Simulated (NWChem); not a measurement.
|  | SMILES | formula | geometry optimised at |
|---|---|---|---|
| A | CC(C)Br | C3H7Br | PBE0/def2-SVP |
| B | CC(C)N | C3H9N | PBE0/def2-SVP |
| C | [F][Ge][F] | GeF2, singlet | PBE-D3(BJ)/def2-SVP |
| D | C#CC(=C)C | C5H6 | PBE0/def2-SVP |

### Question
Rank by dipole moment, lowest first, as NWChem gives it at B3LYP/STO-3G. Flexible species stand in one conformer each, which need not be the lowest.

### Answer
C (0.05 D), D (0.38 D), B (1.36 D), A (1.73 D)
